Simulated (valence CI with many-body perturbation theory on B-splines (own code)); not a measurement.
**Cf67+ in brief**

Calculated by configuration interaction combined with many-body perturbation theory (CI+MBPT): three valence electrons over a frozen Dirac-Fock core [Ar] 3d10, radial functions for each j: 11 s, 11 p, 9 d, 7 f, 5 g, 2 h, 1 i, with the one-electron correlation potential Σ1, the two-electron term Σ2, the three-electron term Σ3, Breit, model QED; selected CI, second order for the rest (own B-spline code, finite nucleus).

The last digits are not significant, and no measured levels were compared; by estimate large intervals hold to a few tenths of a per cent, small ones and those within an open d or f shell to about a per cent.

Levels are named by their leading jj configuration (3d3/2^4 stands for four electrons in 3d with j = 3/2), which in mixed levels can hold well under half, so a name can repeat and another be missing.

Rates and lifetimes use the calculated energies. Strong lines usually hold to 10 to 20 %, long lifetimes can be off by a factor of two.

**Question.** What is the ground level?

**Answer.** (4s^2 4p1/2) J=1/2, composition 100 % 4s2 4p 2P°, g = 0.651.

**Question.** What are the static dipole polarisabilities of the lowest levels?

**Answer.** (4s^2 4p1/2) J=1/2 0.00609 bohr³, of which the core gives 0.000513.

**Question.** What is the ionisation energy?

**Answer.** 5194.2 eV; NIST lists 5190 ± 40 eV (theoretical).

**Question.** How well does LS coupling describe the low levels?

**Answer.** Among the lowest 20 levels the leading LS term, summed over configurations, holds 64 % on average. For single configurations the figures are 64 % in LS and 98 % in jj coupling. Terms mix most in the J = 3/2 level at 867.3 eV, where the leading one holds 32 %.

**Question.** Among levels below 1602.6 eV, which E1 lines absorb most strongly from the ground level?

**Answer.** to (4s^2 4d3/2) J=3/2 at 1.773 nm, f = 1.05; to (4s 4p1/2 4p3/2) J=3/2 at 1.991 nm, f = 0.549; to (4s 4p1/2 4p3/2) J=1/2 at 1.983 nm, f = 0.478.

**Question.** Where does the other parity begin?

**Answer.** At (4s 4p1/2^2) J=1/2, 166.5 eV.

**Question.** Name the longest-lived excited levels whose lifetime is computed, and their main decay.

**Answer.** (4s 4p3/2 4d5/2) J=9/2 at 1364.4 eV lives 1.87 ns, mostly by M1 to (4s 4p1/2 4d5/2) J=7/2; (4s^2 4p3/2) J=3/2 at 447.4 eV lives 859 ps, mostly by E1 to (4s 4p1/2^2) J=1/2.

Run time: the calculation behind this needed 1.7 min of wall time on one thread of Arm Neoverse V2. The host was shared with other jobs.
